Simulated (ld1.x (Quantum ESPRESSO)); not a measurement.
Pseudopotential generation for Er: PAW, PBEsol, scalar-relativistic.

ld1.x (Quantum ESPRESSO) 7.5 was run on this input:

```
&input
   title='Er', zed=68., rel=1, dft='PBESOL', iswitch=3,
   config='[Xe] 4f12 5d0 6s2 6p0',
   nld=4, rlderiv=4.10, eminld=-6.0, emaxld=5.0, deld=0.02
 /
 &inputp
   pseudotype=3, lpaw=.true., tm=.true., lloc=-1, rcloc=0.80,
   nlcc=.true., new_core_ps=.true., rcore=0.50,
   which_augfun='PSQ', rmatch_augfun_nc=.true.,
   file_pseudopw='Er.UPF', file_wfcaegen='ae.wfc', file_wfcncgen='nc.wfc', file_beta='beta', file_chi='chi', file_wfcusgen='us.wfc'
 /
8
5S  1  0   2.00   0.00  1.60  2.05  0.0
6S  2  0   2.00   0.00  1.60  2.05  0.0
5P  2  1   6.00   0.00  2.00  2.55  0.0
6P  3  1   0.00   0.00  2.00  2.55  0.0
5D  3  2   0.00   0.00  2.90  3.80  0.0
5D  3  2   0.00   0.75  2.90  3.80  0.0
4F  4  3  12.00   0.00  0.70  0.75  0.0
4F  4  3   0.00   1.95  0.70  0.75  0.0
 &test
   configts(1)='4f12 5s2 5p6 5d0 6s2 6p0'
 /
```

Command:

```bash
ld1.x < Er.in > Er.out
```

The program printed (shortened: banner, matrices, multipoles, cross overlaps and the repeated all-electron block are left out):

```
Program LD1 v.7.5
     --------------------------- All-electron run ----------------------------

     Er
     scalar relativistic calculation

     atomic number is 68.00
     dft =PBESOL   lsd =0 sic =0 latt =0  beta=0.20 tr2=1.0E-14
     Exchange-correlation= PBESOL
                           (   1   4  10   8   0   0   0)
     mesh =1267 r(mesh) = 100.03222 a.u. xmin = -7.00 dx = 0.01250
     1 Ry =  13.60569312 eV, c = 137.03599908

     n l     nl                  e(Ry)          e(Ha)          e(eV)
     1 0     1S 1( 2.00)     -4215.4668     -2107.7334    -57354.3471
     2 0     2S 1( 2.00)      -708.2015      -354.1007     -9635.5719
     2 1     2P 1( 6.00)      -626.4131      -313.2065     -8522.7840
     3 0     3S 1( 2.00)      -158.6633       -79.3317     -2158.7247
     3 1     3P 1( 6.00)      -133.7893       -66.8947     -1820.2966
     4 0     4S 1( 2.00)       -31.2759       -15.6379      -425.5296
     4 1     4P 1( 6.00)       -23.0954       -11.5477      -314.2293
     3 2     3D 1(10.00)      -102.6543       -51.3272     -1396.6829
     5 0     5S 1( 2.00)        -3.8149        -1.9074       -51.9044
     5 1     5P 1( 6.00)        -1.9415        -0.9708       -26.4156
     4 2     4D 1(10.00)       -12.1437        -6.0718      -165.2234
     4 3     4F 1(12.00)        -0.2338        -0.1169        -3.1809
     5 2     5D 1( 0.00)        -0.0683        -0.0342        -0.9299
     6 0     6S 1( 2.00)        -0.2829        -0.1414        -3.8485
     6 1     6P 1( 0.00)        -0.0818        -0.0409        -1.1130

     final scf error:  8.0E-15 reached in  32 iterations

     Etot =  -26164.363999 Ry,  -13082.182000 Ha, -355984.307331 eV

     Ekin =   28368.244533 Ry,   14184.122267 Ha,  385969.629556 eV
     Encl =  -64225.607752 Ry,  -32112.803876 Ha, -873833.909714 eV
     Eh   =   10239.858962 Ry,    5119.929481 Ha,  139320.378664 eV
     Exc  =    -546.859743 Ry,    -273.429871 Ha,   -7440.405838 eV

     normalization and overlap integrals

     s(1S/1S) =  1.000000  <r> =   0.0204  <r2> =    0.0006  r(max) =   0.0128
     s(2S/2S) =  1.000000  <r> =   0.0865  <r2> =    0.0088  r(max) =   0.0728
     s(2P/2P) =  1.000000  <r> =   0.0767  <r2> =    0.0072  r(max) =   0.0596
     s(3S/3S) =  1.000000  <r> =   0.2254  <r2> =    0.0581  r(max) =   0.2081
     s(3P/3P) =  1.000000  <r> =   0.2246  <r2> =    0.0585  r(max) =   0.2030
     s(4S/4S) =  1.000000  <r> =   0.5082  <r2> =    0.2917  r(max) =   0.4750
     s(4P/4P) =  1.000000  <r> =   0.5392  <r2> =    0.3309  r(max) =   0.4931
     s(3D/3D) =  1.000000  <r> =   0.2038  <r2> =    0.0488  r(max) =   0.1662
     s(5S/5S) =  1.000000  <r> =   1.2529  <r2> =    1.7701  r(max) =   1.1113
     s(5P/5P) =  1.000000  <r> =   1.4969  <r2> =    2.5603  r(max) =   1.2751
     s(4D/4D) =  1.000000  <r> =   0.5839  <r2> =    0.3960  r(max) =   0.5120
     s(4F/4F) =  1.000000  <r> =   0.8326  <r2> =    0.9766  r(max) =   0.5120
     s(5D/5D) =  1.000000  <r> =   3.6254  <r2> =   17.2824  r(max) =   2.1022
     s(6S/6S) =  1.000000  <r> =   4.0003  <r2> =   18.2613  r(max) =   3.3804
     s(6P/6P) =  1.000000  <r> =   5.8299  <r2> =   39.4844  r(max) =   4.6786

     ------------------------ End of All-electron run ------------------------

     --------------------- Generating PAW atomic setup --------------------

      Generating local potential from pseudized AE potential:
      Matching radius rcloc =   0.8000

      Local pseudo, rcloc= 0.803 Estimated cut-off energy=    38.50 Ry

      Computing core charge for nlcc:

       r > 0.51 : true rho core
      Core charge pseudized with two Bessel functions
      Integrated core pseudo-charge :  21.72
      Wfc-us  5S rcutus= 2.025  Estimated cut-off energy=    13.43 Ry
      Wfc-us  6S rcutus= 2.025  Estimated cut-off energy=    27.02 Ry
      Wfc-us  5P rcutus= 2.536  Estimated cut-off energy=    13.38 Ry
      Wfc-us  6P rcutus= 2.536  Estimated cut-off energy=    24.97 Ry
      Wfc-us  5D rcutus= 3.783  Estimated cut-off energy=     7.95 Ry
      Wfc-us  5D rcutus= 3.783  Estimated cut-off energy=    15.09 Ry
      Wfc-us  4F rcutus= 0.745  Estimated cut-off energy=   279.95 Ry
      Wfc-us  4F rcutus= 0.745  Estimated cut-off energy=   289.29 Ry

     Required augmentation: PSQ   radius:    3.800000
      Problem with multipole  6  2:  6  2 l3=  2     -0.0000126
      Problem with multipole  6  2:  6  2 l3=  4     -0.0001034

     Q pseudized with Bessel functions
     Expected ecutrho=    1194.3448 due to l1=  3   l2=  3

     Estimated PAW energy = -877.706173 Ryd

     ------------------- End of pseudopotential generation -------------------

     Computing logarithmic derivative in   4.10318
     Computing logarithmic derivative in   4.10318
     Computing the partial wave expansion
     R is outside the sphere for l=    0 j= 0.00
     R is outside the sphere for l=    0 j= 0.00
     R is outside the sphere for l=    1 j= 0.00
     R is outside the sphere for l=    1 j= 0.00
     R is outside the sphere for l=    2 j= 0.00
     R is outside the sphere for l=    2 j= 0.00
     R is outside the sphere for l=    3 j= 0.00
     R is outside the sphere for l=    3 j= 0.00

     ---------------------- Testing the pseudopotential ----------------------

     Er
     scalar relativistic calculation

     atomic number is 68.00   valence charge is 22.00
     dft = SLA  PW   PSX  PSC   lsd =0 sic =0 latt =0  beta=0.20 tr2=1.0E-14
     mesh =1267 r(mesh) = 100.03222 xmin = -7.00 dx = 0.01250

     n l     nl             e AE (Ry)        e PS (Ry)    De AE-PS (Ry)
     4 3     4F   1(12.00)       -0.23379       -0.23391        0.00012
     1 0     5S   1( 2.00)       -3.81490       -3.81519        0.00029
     2 1     5P   1( 6.00)       -1.94151       -1.94177        0.00025
     3 2     5D   1( 0.00)       -0.06835       -0.06846        0.00011
     2 0     6S   1( 2.00)       -0.28286       -0.28294        0.00008
     3 1     6P   1( 0.00)       -0.08180       -0.08177       -0.00003

     eps = 6.8E-15  iter = 11

     Etot =  -26164.363999 Ry,  -13082.182000 Ha, -355984.307331 eV
     Etotps =  -877.703970 Ry,    -438.851985 Ha,  -11941.770868 eV

     Ekin =     716.919204 Ry,     358.459602 Ha,    9754.182688 eV
     Encl =   -1421.128645 Ry,    -710.564322 Ha,  -19335.440228 eV
     Ehrt =     373.364926 Ry,     186.682463 Ha,    5079.888611 eV
     Ecxc =    -546.859456 Ry,    -273.429728 Ha,   -7440.401939 eV
     (Ecc =     -75.837251 Ry,     -37.918625 Ha,   -1031.818362 eV)

     ---------------------- End of pseudopotential test ----------------------
```

The ghost test of this file was not conclusive. Its overlap operator is not positive definite in a basis up to 400 Ry (lowest eigenvalue s -0.07, p -1.05, d -5.96), so the file is unfit for use: the generalised eigenproblem breaks down once the basis is large enough, and its test numbers describe a broken file.

Generation and configuration tests took about 5.8 s on one core of a shared server CPU.

Transferability test of the new file with ld1.x, input:

```
&input
   title='Er', zed=68., rel=1, dft='PBESOL', iswitch=2,
   config='[Xe] 4f12 5d0 6s2 6p0'
 /
 &test
   file_pseudo='Er.UPF', nconf=8,
   configts(1)='4f12 5s2 5p6 5d0 6s2 6p0',
   configts(2)='4f12 5s2 5p6 5d0 6s1 6p0',
   configts(3)='4f12 5s2 5p6 5d0 6s0 6p0',
   configts(4)='4f11 5s2 5p6 5d0 6s0 6p0',
   configts(5)='4f12 5s2 5p6 5d0 6s1 6p1',
   configts(6)='4f12 5s2 5p6 5d0.5 6s1.5 6p0',
   configts(7)='4f12 5s2 5p6 5d0 6s0 6p1',
   configts(8)='4f12 5s2 5p6 5d1 6s1 6p0'
 /
```

```bash
ld1.x < Er.test.in > Er.test.out
```

Pseudopotential blocks of its output, shortened (energy terms left out; the distinct warnings before each block abridged to one line each):

```
     ---------------------- Testing the pseudopotential ----------------------

     n l     nl             e AE (Ry)        e PS (Ry)    De AE-PS (Ry)
     4 3     4F   1(12.00)       -0.23379       -0.23391        0.00012
     1 0     5S   1( 2.00)       -3.81490       -3.81519        0.00029
     2 1     5P   1( 6.00)       -1.94151       -1.94177        0.00025
     3 2     5D   1( 0.00)       -0.06835       -0.06846        0.00011
     2 0     6S   1( 2.00)       -0.28286       -0.28294        0.00008
     3 1     6P   1( 0.00)       -0.08180       -0.08177       -0.00003

     eps = 7.9E-15  iter = 11

     Etot =  -26164.363999 Ry,  -13082.182000 Ha, -355984.307332 eV
     Etotps =  -877.703970 Ry,    -438.851985 Ha,  -11941.770869 eV

     ---------------------- End of pseudopotential test ----------------------

          Warning: n=3, l=2 expected 0 nodes, found 1
     ---------------------- Testing the pseudopotential ----------------------

     n l     nl             e AE (Ry)        e PS (Ry)    De AE-PS (Ry)
     4 3     4F   1(12.00)       -0.71843       -0.71823       -0.00020
     1 0     5S   1( 2.00)       -4.30514       -4.30570        0.00056
     2 1     5P   1( 6.00)       -2.43066       -2.43115        0.00050
     3 2     5D   1( 0.00)       -0.49095       -0.55684        0.06588  !
     2 0     6S   1( 1.00)       -0.66483       -0.66490        0.00008
     3 1     6P   1( 0.00)       -0.39962       -0.39262       -0.00700  !

     eps = 6.4E-15  iter = 15

     Etot =  -26163.893940 Ry,  -13081.946970 Ha, -355977.911852 eV
     Etotps =  -877.233640 Ry,    -438.616820 Ha,  -11935.371708 eV
     dEtot_ae =       0.470059 Ry
     dEtot_ps =       0.470330 Ry,   Delta E=      -0.000271 Ry

     ---------------------- End of pseudopotential test ----------------------

          ---------------------- Testing the pseudopotential ----------------------

     n l     nl             e AE (Ry)        e PS (Ry)    De AE-PS (Ry)
     4 3     4F   1(12.00)       -1.28364       -1.28437        0.00073
     1 0     5S   1( 2.00)       -4.87784       -4.87955        0.00171
     2 1     5P   1( 6.00)       -2.99913       -3.00059        0.00146
     3 2     5D   1( 0.00)       -0.98540       -0.98540        0.00000
     2 0     6S   1( 0.00)       -1.07996       -1.08012        0.00016
     3 1     6P   1( 0.00)       -0.74469       -0.72878       -0.01592  !

     eps = 2.5E-15  iter = 14

     Etot =  -26163.023846 Ry,  -13081.511923 Ha, -355966.073612 eV
     Etotps =  -876.363100 Ry,    -438.181550 Ha,  -11923.527404 eV
     dEtot_ae =       1.340154 Ry
     dEtot_ps =       1.340870 Ry,   Delta E=      -0.000716 Ry

     ---------------------- End of pseudopotential test ----------------------
```

The test run then stopped with an error in new_paw_hamiltonian: “negative rho”.
